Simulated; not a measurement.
`BO[Si](B)(S)Cl` → 2 B• + Cl• + 5 H• + O• + S• + Si•  (atomization)

Isolated molecules relaxed with PBE0-D4/def2-TZVP; ΔE leaves out vibrations. CCSD(T)/CBS adds triple-zeta CCSD(T) − MP2 to the extrapolated MP2 energy (def2 sets, frozen cores). This one scheme is used for every species, atoms too. For atomizations the MP2-based limit and the directly extrapolated one differ by several kJ/mol either way, and by 10 to 25 for some Ge, Se and Sn compounds, so smaller differences from it don't rank the levels. Functionals use def2-TZVPP. B3LYP here is the variant with VWN-RPA as its local correlation; programs differ in this. HSE06 is defined as in plane-wave codes. No spin–orbit coupling; open shells (•) take unrestricted orbitals. Spin–orbit coupling would lower the free atoms: a little for B, Cl, O, S, Si. Each species was taken in one conformer, which may not be the lowest. Close contacts that the SMILES don't draw, and that count in the energies: S···B 2.10 Å in `BO[Si](B)(S)Cl`.

| level | ΔE (kJ/mol) |
| --- | --- |
| HSE06-D4 | 3924.8 |
| ωB97X-V | 3928.7 |
| revPBE | 3796.8 |
| B3LYP | 3848.1 |
| r2SCANh | 3922.9 |
| r2SCAN0 | 3885.6 |
| CCSD/def2-SVP | 3592.6 |
| MP2/def2-TZVPP | 3887.1 |

(1) What does CCSD(T)/CBS give? (Best estimate.)

(2) What do rigid-rotor, harmonic-oscillator terms from PBE0-D4/def2-TZVP frequencies (298.15 K, 1 bar) make of the CCSD(T)/CBS value? (Estimate.)

Largest T1 diagnostic among the species: 0.014.

Answers

(1) The program gave: +3896.5 kJ/mol. The listed levels differ from it by 28.3, 32.2, -99.7, -48.4, 26.4, -10.9, -303.9, -9.4 kJ/mol.

(2) The program gave: ΔZPE = -157.4 kJ/mol, ΔH = +3781.0 kJ/mol, ΔS = 1157 J/(mol·K), ΔG = +3436.0 kJ/mol. Open shells count their whole term as degenerate.

The D4 term adds +54.6 kJ/mol with B3LYP and +28.8 kJ/mol with PBE0; it sums over pairs of atoms, weighted by their polarisabilities, and B3LYP, whose exchange is more repulsive, gets the larger term. At CCSD(T), def2-SVP lies −258.4 kJ/mol from the extrapolated value and def2-TZVPP −107.7 kJ/mol: correlation converges slowly with the basis, and small sets miss more of it in the bonded molecule than in its fragments.

Wall-clock times of runs on species here (11 atoms): PBE0-D4/def2-TZVPP single point, 2.7 s; CCSD(T)/def2-SVP single point, 3.9 s; wB97X-V/def2-TZVPP single point, 6 s; PBE0-D4/def2-TZVP relaxation, 57 s; CCSD(T)/def2-TZVPP single point, 66 s; PBE0-D4/def2-TZVP vibrational analysis, 2.2 min. They ran on 4 threads of Intel Xeon 6975P-C. The hosts were shared with other jobs. The program was a development build.
